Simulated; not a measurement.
At I, 85 electrons, occupied as [Hg] 6p3 6d2 (not the ground configuration). All-electron calculation, Dirac Kohn-Sham, exchange-only PBE, spin-unpolarised, spherical densities, finite nucleus; open shells fill j = l - 1/2 first; Fermi nuclear charge, rms radius 5.5391 fm. Program: a radial shooting solver on a logarithmic mesh with Libxc functionals.

Normalised radial functions P(r) = r R(r) (large component), r in bohr:

```
   r/bohr * 6p3/2 (the largest magnitude, 0.714, reaches the edge; | marks zero)
 0.001635                             *
 0.002306                             *
 0.003227                             *
 0.004552                             *
  0.00637                             |*
 0.008985                             |*
  0.01257                             | *
  0.01774                             |  *
  0.02482                             |   *
  0.03501                             |   *
  0.04899                             |  *
   0.0691                             *
  0.09669                         *   |
   0.1364                       *     |
   0.1909                             *
   0.2692                             |      *
   0.3767                             |     *
   0.5314                       *     |
   0.7436                *            |
    1.041                          *  |
    1.468                             |                *
    2.054                             |                          *
    2.897                             |                      *
    4.054                             |           *
    5.719                             |   *
    8.003                             |*
    11.29                             *
     15.8                             *
    22.28                             *
```

6p3/2: eigenvalue -10.195 eV, 4 radial nodes at r = 0.0687, 0.194, 0.457, 1.10 bohr, <r> = 2.56 bohr, 90 % of the charge inside 3.77 bohr.

The run behind this took 0.21 s of wall time on one thread (processor not recorded).
